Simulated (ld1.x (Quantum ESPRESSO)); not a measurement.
# Scattering properties, TM potential for Np (Z = 93)

ld1.x (Quantum ESPRESSO) 7.5 input, shortened:

```
&input
   title='Np', zed=93., rel=2, dft='PBE', iswitch=3,
   config='[Rn] 5f3 6d2 7s2 7p0', rel_dist='average'
 /
 &inputp
   pseudotype=2, tm=.true., lloc=0,
   nlcc=.true., new_core_ps=.true.
 /
4
6P  2  1   6.00   0.00  2.65  2.65  0.0
6D  3  2   2.00   0.00  3.95  3.95  0.0
5F  4  3   3.00   0.00  1.85  1.85  0.0
6S  1  0   2.00   0.00  1.80  1.80  0.0
 &test
   configts(1)='5f3 6s2 6p6 6d2 7s2 7p0'
 /
```

Open shells are filled in proportion to 2j + 1 (rel_dist='average').

Occupied shells without a wave of their own: 7s. They enter only through the test configuration that unscreens the potential, and ld1.x also counts them in the model core charge.

The phase is arctan(r·u′/u) with u = r·R(r), unwrapped; energies in Ry, scanned from -6 to 5 Ry. A pole is an energy at which the radial function vanishes at the test radius. The pseudo phase is shifted by a multiple of π to meet the all-electron one at the reference energy, and phase errors are pseudo minus all-electron; the curves can meet again beyond the range given. Levels narrower than the energy grid can be missing from the lists of poles.

Task: For each channel, where are the poles, and over which energies does the pseudopotential scatter like the atom?

Result:

| channel | radius (bohr) | reference energy (Ry) | poles, all-electron | poles, pseudo | unbroken range about the reference energy with phases within 0.05 rad | phase error 1 Ry above the reference energy (rad) |
| --- | --- | --- | --- | --- | --- | --- |
| s | 4.31 | -3.86 | 0.18, 3.46 | 0.10, 3.04 | below -0.6 | -0.000 |
| p1/2 | 4.31 | -2.48 | -2.46, 0.74, 4.18 | -2.46, 0.70, 4.13 | below -0.2 | -0.000 |
| p3/2 | 4.31 | -1.74 | -1.72, 1.11, 4.80 | -1.72, 1.02, 4.21 | below -0.1 | -0.001 |
| d3/2 | 4.31 | -0.25 | -0.09, 2.34 | -0.09, 2.31 | below 3.5 | -0.003 |
| d5/2 | 4.31 | -0.21 | -0.01, 2.45 | -0.01, 2.39 | below 3.5 | -0.011 |
| f5/2 | 4.31 | -0.58 | -0.57, 1.63, 4.56 | -0.57, 1.64, 4.66 | below 2.7 | +0.001 |
| f7/2 | 4.31 | -0.50 | -0.49, 1.65, 4.61 | -0.49, 1.66, 4.70 | below 2.7 | +0.002 |

An occupied level of the Bessel-basis test differs from the generator's by 0.82 Ry, so cutoffs and ghosts were not judged. The potential misses its own reference levels by up to 0.3 eV. ld1.x takes every shell without a wave as core, so the model core holds the 7s electrons as well and exchange and correlation see them twice. This cancels in the reference configuration, but the file is broken for other ones, and its errors say nothing about a proper core correction.

Phases in the s channel:

```csv
E (Ry),all-electron,pseudo
-6.00,1.472,1.472
-5.74,1.470,1.470
-5.48,1.467,1.467
-5.22,1.464,1.464
-4.96,1.461,1.461
-4.70,1.458,1.458
-4.44,1.454,1.454
-4.18,1.450,1.450
-3.92,1.444,1.444
-3.66,1.441,1.441
-3.40,1.435,1.435
-3.14,1.428,1.428
-2.88,1.420,1.420
-2.62,1.411,1.411
-2.36,1.400,1.400
-2.10,1.386,1.386
-1.84,1.367,1.367
-1.58,1.342,1.342
-1.32,1.304,1.304
-1.06,1.239,1.236
-0.80,1.091,1.079
-0.54,0.470,0.348
-0.28,-1.113,-1.201
-0.02,-1.471,-1.507
0.24,-1.593,-1.622
0.50,-1.670,-1.703
0.76,-1.743,-1.792
1.02,-1.842,-1.941
1.28,-2.040,-2.367
1.54,-2.701,-3.724
1.80,-3.983,-4.341
2.06,-4.388,-4.519
2.32,-4.528,-4.601
2.58,-4.600,-4.652
2.84,-4.645,-4.689
3.10,-4.677,-4.719
3.36,-4.703,-4.747
3.62,-4.726,-4.776
3.88,-4.749,-4.811
4.14,-4.772,-4.862
4.40,-4.798,-4.952
4.66,-4.832,-5.197
4.92,-4.883,-6.476
```

Timing: the calculation behind this took 2.9 s of wall time on one thread (processor not recorded).
